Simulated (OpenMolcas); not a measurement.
**Yb4+: CASPT2 settings compared**

```
Program             : OpenMolcas
Basis               : ANO-RCC-VTZP [8s7p5d3f2g1h]
Scalar Hamiltonian  : X2C, point nucleus
Active space        : 12 electrons in 7 orbitals (4f)
State averaging     : 2S+1 = 3 even, 21 roots; 2S+1 = 1 even, 28 roots (27 in the spin-orbit step)
Spin-orbit coupling : RASSI with atomic mean-field integrals over the reference wave functions, term energies averaged over their components
```

Methods on the same reference wave functions:
A. CASSCF
B. SS-CASPT2, IPEA 0.15 Eh, sigma1 regulariser 0.5 Eh (closed shells correlated: 5s 5p)
C. SS-CASPT2, IPEA 0.3 Eh, sigma1 regulariser 0.3 Eh (closed shells correlated: 5s 5p)
D. XMS-CASPT2, IPEA 0.3 Eh, real shift 0.1 Eh (closed shells correlated: 4d 5s 5p)

Energies in cm-1 above 4f12 3H6, the measured ground level; measured values from the list in Tchang-Brillet, Wyart, Meftah and Ait Mammar, Atoms 6, 52 (2018).

```json
{"Level": "4f12 3H6", "A": "0.0", "B": "0.0", "C": "0.0", "D": "0.0", "Measured": "0.0"}
{"Level": "4f12 3F4 [55 %]", "A": "7311", "B": "6410", "C": "6440", "D": "6320", "Measured": ""}
{"Level": "4f12 3H5", "A": "9629", "B": "9650", "C": "9650", "D": "9660", "Measured": "9580"}
{"Level": "4f12 3H4 [56 %]", "A": "15130", "B": "14670", "C": "14690", "D": "14640", "Measured": "14405"}
{"Level": "4f12 3F3", "A": "18239", "B": "16830", "C": "16900", "D": "16910", "Measured": "16372"}
{"Level": "4f12 3F2", "A": "19560", "B": "17800", "C": "17870", "D": "17650", "Measured": "16877"}
{"Level": "4f12 1G4 [54 %]", "A": "24934", "B": "24640", "C": "24620", "D": "24420", "Measured": ""}
{"Level": "4f12 1I6", "A": "45226", "B": "42510", "C": "42510", "D": "41600", "Measured": "39038"}
{"Level": "4f12 3P1", "A": "49811", "B": "45170", "C": "45300", "D": "43630", "Measured": "41081"}
{"Level": "4f12 3P2 [62 %]", "A": "50886", "B": "46760", "C": "46860", "D": "45460", "Measured": "43120"}
{"Level": "4f12 3P0", "A": "51363", "B": "46720", "C": "46850", "D": "45180", "Measured": "39792"}
```

Deviations, from unrounded energies. A percentage is the sum of absolute deviations over the sum of measured energies, with the sign that they share, or ± where signs differ.

| Against measurement | Levels | A | B | C | D |
| --- | --- | --- | --- | --- | --- |
| mean absolute deviation (cm-1) | 8 | 4900 | 2500 | 2500 | 1800 |
| fine structure of the ground term (%) | 2 | +3.2 | +1.4 | +1.5 | +1.3 |
| other terms of the ground configuration (%) | 6 | +19.8 | +9.9 | +10.2 | +7.2 |

D lies closest to measurement on these levels and A furthest from it. The largest miss of D in the table is 4f12 3P0, by +5400 cm-1. The ranking rests on the paired levels alone, and a cruder setting can come out closer through cancelling errors.

Among B to D the level of the table that moves most is 4f12 3P1, by 1700 cm-1 (lowest in D, highest in C).

The mean deviations of B to D differ by less than CASPT2's widest spread within a term (980 cm-1), so their order carries little weight.

From A to B the spin-free energies of the other terms of 4f12 shown, above 3H, scale by factors of 0.83 to 0.97.

The lowest spin-free term lies below A's lowest term by 0.835 hartree in B, 0.833 hartree in C, 1.235 hartree in D.

The pairing of single computed levels and their measured partners. Energies are in cm-1, with the miss, computed minus measured, in parentheses; the term weight is the lowest over the columns.

```json
{"Level": "4f12 3P1", "Measured": "41081", "A": "49811 (+8730)", "B": "45170 (+4089)", "C": "45300 (+4219)", "D": "43630 (+2549)", "Term weight %": "100", "Paired by": "name (listed term from a fit)", "Pair": "firm"}
{"Level": "4f12 3P0", "Measured": "39792", "A": "51363 (+11571)", "B": "46720 (+6928)", "C": "46850 (+7058)", "D": "45180 (+5388)", "Term weight %": "100", "Paired by": "name (listed term from a fit)", "Pair": "firm"}
```

"Name" means that the configuration has one term of that name, and list and calculation one level of it with that J. These measured values were read from a digital text, not a scan. As paired, the computed order differs from the listed one for the levels of 4f12 3P. The spin-orbit step lacks a higher 1S term of 4f12, which would mix with 4f12 3P0 and lower it. The pairing is firm, so the calculation misses by these amounts.

Term energies are means over components that CASPT2 splits; among the terms shown or strongly mixed into the levels shown the widest spread is 980 cm-1 (4f12 3H, D). Some high roots are left out of the spin-orbit mixing, which shifts the levels that they would mix with. Some firmly paired levels miss their measured energy by over 15 % even with CASPT2 (concerns B, C). Measured partners are found by configuration, term and J, whatever the size of the miss. A level has none where the measured list used here lacks it or the names do not pair, as when under 55 % of the level is one term. A level without a partner can miss by more than the paired ones, and the real levels can be mixed otherwise than the computed ones. Levels of configurations outside the active space are missing. Levels that lie high or do not pair safely by name in every column are left out.

The term weight is that of the spin-free term in the level, not the purity of its configuration. A share in square brackets marks a mixed level and gives the weight of the term that names it, the lowest over the columns.

Cost: 4 timed runs behind this took 46 s to 1.9 min of wall time each, on one thread of AMD EPYC 7571. Launch command: `OMP_NUM_THREADS=1 MOLCAS_MEM=2252 MOLCAS_PROJECT=a pymolcas a.inp > a.log`. The hosts were shared with other jobs.
